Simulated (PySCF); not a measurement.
Level of theory: PySCF with PBE-D3(BJ)/def2-TZVP // r2SCAN-D4/def2-SVP. Gas-phase values, no solvent. One relaxed conformer stands for a flexible species; it need not be the lowest. 

Reference species: [Hf(F)3(OCH3)] (neutral, multiplicity 1).

```
Quantity               Result
-------------------  --------
HOMO                 -7.51 eV
coordination number         4
```

Changed species: [Hf(F)2(OCH3)2] (2 of 4 F replaced by OCH3; the reference has 1 of 4 F replaced by OCH3).

Predict the effect on the HOMO and coordination number.

the HOMO rises by 0.66 eV, to -6.85 eV; the coordination number hardly moves.
